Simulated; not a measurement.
`B[SiH2][SiH](C)F` + NH₃ → `B[SiH2]N` + `C[SiH2]F` at 600 K and 1 bar (cleavage of the Si–Si bond).

Calculated with an electronic-structure code (gas phase, PBE0-D4/def2-TZVP geometries, no zero-point term in ΔE). CBS: MP2 limit from def2 TZ/QZ plus the TZ coupled-cluster correction, frozen cores. This one scheme is used for every species. Each species was taken in one conformer, which may not be the lowest.

```json
{"species": "`B[SiH2][SiH](C)F`", "CCSD(T)/CBS energy (Eh)": "-745.64707", "H − E (kJ/mol)": "304.0", "S (J/(mol·K))": "512.8"}
{"species": "NH₃", "CCSD(T)/CBS energy (Eh)": "-56.50880", "H − E (kJ/mol)": "112.4", "S (J/(mol·K))": "219.5"}
{"species": "`B[SiH2]N`", "CCSD(T)/CBS energy (Eh)": "-372.16627", "H − E (kJ/mol)": "216.6", "S (J/(mol·K))": "383.8"}
{"species": "`C[SiH2]F`", "CCSD(T)/CBS energy (Eh)": "-430.00374", "H − E (kJ/mol)": "191.3", "S (J/(mol·K))": "351.0"}
```

H − E and S are ideal-gas, rigid-rotor, harmonic terms from PBE0-D4/def2-TZVP, for one conformer and one mirror image of each species. 1 Eh = 2625.50 kJ/mol, R = 8.31446 J/(mol·K).

Q: By hand: ΔE, ΔH, ΔS and ΔG.

A: ΔE = (-372.16627) + (-430.00374) − (-745.64707) − (-56.50880) = -0.01414 Eh = -37.1 kJ/mol. Δ(H − E) = 216.6 + 191.3 − 304.0 − 112.4 = -8.5, so ΔH = -45.6 kJ/mol. ΔS = 383.8 + 351.0 − 512.8 − 219.5 = 2.5 J/(mol·K). ΔG = -45.6 − 600 × (2.5)/1000 = -47.1 kJ/mol.

Q: By hand: the equilibrium constant, and the temperature at which ΔG would vanish if ΔH and ΔS stayed fixed.

A: log₁₀ K = −ΔG/(RT ln 10) = 4.1. ΔH and −TΔS have one sign here, so there is no such temperature.

The number of gas molecules stays the same, so ΔS is small and ΔH decides. A doubt of 5 kJ/mol in ΔE shifts log₁₀ K by 0.4 here. Other conformers and mirror images would add mixing entropy, several J/(mol·K) or more a flexible species. Modes under 60 cm⁻¹, often nearly free rotors, make the harmonic entropy too high. These are equilibria of isolated gas molecules and say nothing of rates. Largest T1 diagnostic: 0.013 (customary marks: 0.02 for closed shells, 0.045 for open ones).

ΔS is within the doubt of such terms, so its sign, and with it that verdict, could turn.

Wall times of runs on species here (4 to 13 atoms): PBE0-D4/def2-TZVP relaxation (4 runs), 2.4 s to 1.9 min each; PBE0-D4/def2-TZVP vibrational analysis (4 runs), 7.5 s to 2.6 min each. They ran on 2 to 4 threads of various AMD EPYC and Arm Neoverse processors. The hosts were shared, so the times are rough. The program was a development build.
